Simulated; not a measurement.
Compare A (`B[SiH2]CS[SiH3]`) with its isomer B (`BC([SiH3])S[SiH3]`).

Isolated molecules relaxed with PBE0-D4/def2-TZVP; ΔE leaves out vibrations. CCSD(T)/CBS adds triple-zeta CCSD(T) − MP2 to the extrapolated MP2 energy (def2 sets, frozen cores). Functionals use def2-TZVPP. Each species was taken in one conformer, which may not be the lowest.

(1) Which is lower in electronic energy at CCSD(T)/CBS, and by how much? (Estimate.)

(2) Give E(B) − E(A) in kJ/mol with B2PLYP, HF/def2-TZVPP, ωB97M-V, CCSD(T)/def2-TZVPP, PBE0-D4, CCSD/def2-TZVPP, MP2/def2-TZVPP. (Estimate.)

Largest T1 diagnostic: 0.013.

## Answers

(1) The program gave: B, by 46.4 kJ/mol.

(2) The calculation gave: B2PLYP -45.7, HF/def2-TZVPP -35.0, ωB97M-V -50.5, CCSD(T)/def2-TZVPP -45.8, PBE0-D4 -45.5, CCSD/def2-TZVPP -42.9, MP2/def2-TZVPP -54.0. None reverses the order clearly.

The D4 term adds −5.5 kJ/mol with B3LYP and −2.8 kJ/mol with PBE0; it sums over pairs of atoms, weighted by their polarisabilities, and B3LYP, whose exchange is more repulsive, gets the larger term. In def2-TZVPP, CCSD(T) changes the Hartree–Fock value by −10.8 kJ/mol (the triples alone add −2.9 kJ/mol) and MP2 changes it by −19.0 kJ/mol.

B3LYP here is the variant with VWN-RPA as its local correlation; programs differ in this.

Wall-clock times of runs on species here (14 atoms): PBE0-D4/def2-TZVPP single point (2 runs), 4.1 to 6.5 s each; wB97M-V/def2-TZVPP single point (2 runs), 15 to 22 s each; PBE0-D4/def2-TZVP relaxation (2 runs), 66 to 84 s each; CCSD(T)/def2-TZVPP single point (2 runs), 13 to 17 min each. They ran on 4 threads of Arm Neoverse V1 or Arm Neoverse V2. The hosts were shared, and the program was a development build.
